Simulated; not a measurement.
Input (LC-wPBE/def2-TZVPD):

Input:
```yaml
crystal:
  periodic: [false, false, false]
  atoms:
    - {symbol: B, position_ang: [0.00005098, 0.01358406, 0.82045483]}
    - {symbol: B, position_ang: [-0.00005098, -0.01358406, -0.82045483]}
    - {symbol: H, position_ang: [1.01557123, 0.03272412, 1.49609666]}
    - {symbol: H, position_ang: [-1.01538528, 0.01682331, 1.49648612]}
    - {symbol: H, position_ang: [1.01538528, -0.01682331, -1.49648612]}
    - {symbol: H, position_ang: [-1.01557123, -0.03272412, -1.49609666]}
basis:
  gaussian:
    orbitals: def2-TZVPD
hamiltonian:
  xc: {name: LC-wPBE}
total_charge: -1
magnetization: {spin_polarized: true, initial_magnetization: 1}
output: {forces: true}
```

Output:

```
Functional definition: LC-wPBE
integrals: 0.02 GiB planned
534 factors; their error is unknown
integrals: 0.05 GiB planned
344 factors; integrals over basis functions are off by at most 1.9e-5 eV
mean field: 0.37 GiB planned
mean field evaluation 1: about -1415.5160 eV, gradient 7.1e0 eV
mean field evaluation 2: about -1415.9587 eV, gradient 1.8e0 eV
mean field evaluation 4: about -1415.9972 eV, gradient 1.3e-1 eV
mean field evaluation 8: about -1415.9841 eV, gradient 2.0e-2 eV
mean field evaluation 16: about -1415.9841 eV, gradient 4.0e-5 eV
mean field -1415.98409882 eV, -52.0364558433 hartree, gradient 4.0e-5 eV, S^2 0.754362; 0 other end points of the search recorded, 0 dependent functions left out
the calculation of the forces begins
reference -1415.98409883 eV, -52.0364558436 hartree; 8, 7 occupied and 102, 103 virtual orbitals, 534 factors
Total energy: -1415.98409883 eV, -52.0364558436 hartree
Atom 0 at     0.000051     0.013584     0.820455 Å, force    -0.000015    -0.003998    -0.241497 eV/Å
Atom 1 at    -0.000051    -0.013584    -0.820455 Å, force     0.000015     0.003998     0.241497 eV/Å
Atom 2 at     1.015571     0.032724     1.496097 Å, force     0.051574     0.000820     0.025129 eV/Å
Atom 3 at    -1.015385     0.016823     1.496486 Å, force    -0.051571     0.000012     0.025149 eV/Å
Atom 4 at     1.015385    -0.016823    -1.496486 Å, force     0.051571    -0.000012    -0.025149 eV/Å
Atom 5 at    -1.015571    -0.032724    -1.496097 Å, force    -0.051574    -0.000820    -0.025129 eV/Å
Dipole moment:    -0.000000    -0.000000    -0.000000 e Å
```
